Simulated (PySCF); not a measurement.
One ligand Y is varied and pulled off as a radical: Zn(NH2)1–Y. Gas-phase values, no solvent. One relaxed conformer stands for each flexible species; it need not be the lowest. Multiplicities are imposed; where one is given, others were not computed. Strings in code marks are SMILES.

The LUMO from two functionals at the same geometries (TPSS-D3(BJ)/def2-SVP), both in PySCF: PBE-D3(BJ)/def2-TZVP and B3LYP-D3(BJ)/def2-TZVP. B3LYP has the VWN-RPA correlation part, as in Gaussian. 

```
species                   PBE-D3(BJ)/def2-TZVP (eV)
------------------------  -------------------------
Y = Cl                                        -1.90
Y = Br ([Zn(NH2)(Br)])                        -1.95
Y = OH ([Zn(NH2)(OH)])                        -1.63
Y = NH2 ([Zn(NH2)2])                          -1.21
Y = CH3 ([Zn(NH2)(CH3)])                      -0.82
Y = OCH3                                      -1.61
```

Task: What does B3LYP-D3(BJ)/def2-TZVP give for each?

Result: 
- Y = Cl: -1.37
- Y = Br ([Zn(NH2)(Br)]): -1.42
- Y = OH ([Zn(NH2)(OH)]): -1.15
- Y = NH2 ([Zn(NH2)2]): -0.75
- Y = CH3 ([Zn(NH2)(CH3)]): -0.39
- Y = OCH3: -1.10
Over these rows, drawn at random from the members with no instability flagged (it was tested for open shells, ions and some series alone), PBE minus B3LYP-D3(BJ): mean -0.49 eV, from -0.53 eV to -0.43 eV.
